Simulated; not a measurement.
Si(GeH3)Me3 (C₃H₁₂GeSi). Charge 0, multiplicity 1. Geometry PBE0-D4/def2-SVP, basis def2-TZVP.

```xyz
17

C    -0.475    0.401   -1.840
C     1.470   -1.263   -0.116
C     0.787    1.636    0.690
Ge   -1.715   -0.744    1.218
Si    0.121    0.054   -0.086
H    -2.339   -2.018    0.604
H    -2.841    0.309    1.326
H    -1.281   -1.098    2.659
H     0.357    0.770   -2.464
H    -1.268    1.164   -1.851
H    -0.874   -0.509   -2.315
H     2.331   -0.920   -0.713
H     1.104   -2.202   -0.560
H     1.832   -1.488    0.899
H     1.137    1.462    1.720
H     0.016    2.422    0.724
H     1.638    2.024    0.106
```

```csv
run,HOMO (eV),LUMO (eV)
A,-6.62,0.32
B,-10.04,3.19
C,-10.00,2.74
D,-6.37,-0.04
E,-7.07,0.35
F,-7.46,0.72
```

LC-ωPBE has ω = 0.4 bohr⁻¹. HSE06 is defined as in plane-wave codes, on full-range PBE exchange.

Question: The runs used HF, HSE06, LC-ωPBE, PBE, PBE0, r2SCAN. Estimate which is which.

Answer: A r2SCAN (0 % exact exchange); B HF (100 % exact exchange); C LC-ωPBE (range-separated); D PBE (0 % exact exchange); E HSE06 (range-separated); F PBE0 (25 % exact exchange). Exact exchange lowers occupied and raises empty levels; among semilocal functionals meta-GGAs tend to open the gap a little, and such runs are hard to tell apart. The gap grows from 6.32 eV (PBE) to 13.23 eV (HF).

Timing: 6 timed runs behind this (inputs of 17 atoms) needed 2.9 to 6 s of wall time each (median 4.2 s), on 4 threads of Arm Neoverse V1. For example: LC-wPBE/def2-TZVP single point, 3.7 s; PBE0-D4/def2-TZVP single point, 4.6 s. This isn't a like-for-like benchmark. The hosts were shared, so the times are rough. The program was a development build.
